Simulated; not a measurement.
Reactions of C3H6OZn (`CC[C](=O)[ZnH]`).

Isolated molecules relaxed with PBE0-D4/def2-TZVP; ΔE leaves out vibrations. CBS: MP2 limit from def2 TZ/QZ plus the TZ coupled-cluster correction, frozen cores. This one scheme is used for every species. DFT in def2-TZVPP. For Ga outer-core shells are correlated without core-valence functions, which leaves a few kJ/mol of doubt a bond. Scalar relativity is left out up to krypton. Each species was taken in one conformer, which may not be the lowest.

```json
{"reaction": "`CC[C](=O)[ZnH]` + `[SiH3]C1C=N1` → `[SiH3]C1N=[C]1[ZnH]` + `CCC=O`", "ωB97M-V (kJ/mol)": "-50", "MP2/CBS(def2) (kJ/mol)": "-54", "r2SCAN-D4 (kJ/mol)": "-46", "B2PLYP (kJ/mol)": "-51", "CCSD(T)/CBS(def2) (kJ/mol)": "-50"}
{"reaction": "`CC[C](=O)[ZnH]` → `[ZnH][CH2]C1CO1`", "ωB97M-V (kJ/mol)": "73", "MP2/CBS(def2) (kJ/mol)": "66", "r2SCAN-D4 (kJ/mol)": "74", "B2PLYP (kJ/mol)": "85", "CCSD(T)/CBS(def2) (kJ/mol)": "76"}
{"reaction": "`CC[C](=O)[ZnH]` + H₂ → `[ZnH2]` + `CCC=O`", "ωB97M-V (kJ/mol)": "-43", "MP2/CBS(def2) (kJ/mol)": "-32", "r2SCAN-D4 (kJ/mol)": "-35", "B2PLYP (kJ/mol)": "-43", "CCSD(T)/CBS(def2) (kJ/mol)": "-37"}
{"reaction": "`CC[C](=O)[ZnH]` + NH₃ → `CCC(N)=O` + `[ZnH2]`", "ωB97M-V (kJ/mol)": "-61", "MP2/CBS(def2) (kJ/mol)": "-49", "r2SCAN-D4 (kJ/mol)": "-64", "B2PLYP (kJ/mol)": "-56", "CCSD(T)/CBS(def2) (kJ/mol)": "-47"}
{"reaction": "`CC[C](=O)[ZnH]` + `FC([SiH3])S` → `F[CH]([SiH3])[ZnH]` + `CCC(=O)S`", "ωB97M-V (kJ/mol)": "-42", "MP2/CBS(def2) (kJ/mol)": "-46", "r2SCAN-D4 (kJ/mol)": "-51", "B2PLYP (kJ/mol)": "-44", "CCSD(T)/CBS(def2) (kJ/mol)": "-41"}
{"reaction": "`CC[C](=O)[ZnH]` + `OC(F)F` → `FC(F)[O][ZnH]` + `CCC=O`", "ωB97M-V (kJ/mol)": "-97", "MP2/CBS(def2) (kJ/mol)": "-102", "r2SCAN-D4 (kJ/mol)": "-97", "B2PLYP (kJ/mol)": "-102", "CCSD(T)/CBS(def2) (kJ/mol)": "-100"}
{"reaction": "`CC[C](=O)[ZnH]` + `CO[CH2][GaH][OH]` → `CO[CH2][GaH][ZnH]` + `CCC(=O)O`", "ωB97M-V (kJ/mol)": "-37", "MP2/CBS(def2) (kJ/mol)": "-19", "r2SCAN-D4 (kJ/mol)": "-35", "B2PLYP (kJ/mol)": "-26", "CCSD(T)/CBS(def2) (kJ/mol)": "-25"}
{"reaction": "`CC[C](=O)[ZnH]` + `C=COCC` → `C=[CH][ZnH]` + `CCOC(=O)CC`", "ωB97M-V (kJ/mol)": "-97", "MP2/CBS(def2) (kJ/mol)": "-100", "r2SCAN-D4 (kJ/mol)": "-95", "B2PLYP (kJ/mol)": "-95", "CCSD(T)/CBS(def2) (kJ/mol)": "-96"}
{"reaction": "`CC[C](=O)[ZnH]` + CH₃NH₂ → `C[NH][ZnH]` + `CCC=O`", "ωB97M-V (kJ/mol)": "-33", "MP2/CBS(def2) (kJ/mol)": "-43", "r2SCAN-D4 (kJ/mol)": "-34", "B2PLYP (kJ/mol)": "-38", "CCSD(T)/CBS(def2) (kJ/mol)": "-37"}
{"reaction": "`CC[C](=O)[ZnH]` + NH₃ → `[NH2][ZnH]` + `CCC=O`", "ωB97M-V (kJ/mol)": "-40", "MP2/CBS(def2) (kJ/mol)": "-48", "r2SCAN-D4 (kJ/mol)": "-39", "B2PLYP (kJ/mol)": "-44", "CCSD(T)/CBS(def2) (kJ/mol)": "-42"}
```

Largest T1 diagnostic: 0.016, for `CC[C](=O)[ZnH]`.

Wall-clock times of runs on species here (2 to 17 atoms): PBE0-D4/def2-TZVPP single point (23 runs), 0.05 to 8.5 s each on 2 to 4 threads, plus one NVIDIA H100 GPU for 4 of the runs; B97M-V/def2-TZVPP single point (17 runs), 0.15 to 12 s each on 2 to 4 threads, plus one NVIDIA H100 GPU for one of the runs; PBE0-D4/def2-TZVP relaxation (23 runs), 0.15 to 93 s each on 2 to 4 threads, plus one NVIDIA H100 GPU for 5 of the runs; PBE0-D4/def2-TZVP vibrational analysis (16 runs), 0.15 s to 2.7 min each on 2 to 4 threads. They ran on various AMD EPYC, Arm Neoverse and Intel Xeon processors (where recorded). Some hosts and some GPUs were shared with other jobs. The program was a development build.
